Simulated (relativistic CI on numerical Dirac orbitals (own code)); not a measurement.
At XXXIII: q coefficients and field-shift factors

Method of calculation: Dirac-Coulomb-Breit CI, orbitals from a KLI potential per configuration, derivatives by finite differences, unscaled Slater integrals, QED left out (own radial code, finite nucleus).

CI space (outside the closed core [Kr] 4d10): 4f⁷.

With x = (α/α₀)² − 1 an excitation energy changes as ω = ω₀ + qx; K = 2q/ω₀ is the relative enhancement. Terms are leading LS components, so labels can repeat. The field-shift factor is F = δν/δ⟨r²⟩ for the transition from the lowest level.

Lowest level 4f⁷ ⁸S°7/2.

| Level | ω₀ (cm⁻¹) | q (cm⁻¹) | F (GHz/fm²) |
| --- | --- | --- | --- |
| 4f⁷ ⁸S°7/2 | 59047.7 | -40230 | -1.44 |
| 4f⁷ ⁶P°5/2 | 88258.7 | -1918 | 1.26 |
| 4f⁷ ⁶I°7/2 | 94505.7 | 12800 | 2.24 |
| 4f⁷ ⁶I°9/2 | 94650.2 | -11560 | 0.823 |
| 4f⁷ ⁶I°17/2 | 102062.8 | -3785 | 1.49 |
| 4f⁷ ⁶P°3/2 | 104052.2 | 17960 | 2.68 |
| 4f⁷ ⁶I°11/2 | 110003.0 | 6833 | 2.17 |
| 4f⁷ ⁶I°13/2 | 114942.1 | 10350 | 2.47 |
| 4f⁷ ⁶I°15/2 | 118765.9 | 23840 | 3.35 |
| 4f⁷ ⁶D°9/2 | 120199.5 | 18630 | 3 |
| 4f⁷ ⁴D°7/2 | 127739.6 | 10610 | 2.64 |
| 4f⁷ ⁴G°5/2 | 136624.9 | 10320 | 2.75 |
| 4f⁷ ⁶G°11/2 | 143753.6 | 8973 | 2.83 |
| 4f⁷ ⁶I°7/2 | 144741.3 | 44100 | 4.87 |
| 4f⁷ ⁴F°9/2 | 146300.1 | 10520 | 2.94 |
| 4f⁷ ⁴N°17/2 | 147548.1 | 24320 | 3.84 |
| 4f⁷ ⁶P°5/2 | 148992.6 | 43700 | 4.91 |
| 4f⁷ ⁶D°1/2 | 152209.6 | 60560 | 5.94 |
| 4f⁷ ⁴D°3/2 | 153062.3 | 23520 | 3.77 |
| 4f⁷ ⁶D°3/2 | 154924.5 | 53470 | 5.58 |
| 4f⁷ ⁶H°13/2 | 155917.8 | 9356 | 3.05 |
| 4f⁷ ⁴G°11/2 | 156759.6 | 15120 | 3.39 |
| 4f⁷ ⁶G°13/2 | 161860.8 | 21610 | 3.87 |

At this charge energies of transitions that change n are usually good to better than 1 %, and those within a shell (Δn = 0) to a few per cent. Terms inside the open d or f shell come out 10 to 20 % too wide with unscaled integrals.

Task: Which transition from the lowest level has the largest |K|?

Result: 4f⁷ ⁸S°7/2 at 59047.7 cm⁻¹, K = -1.36.
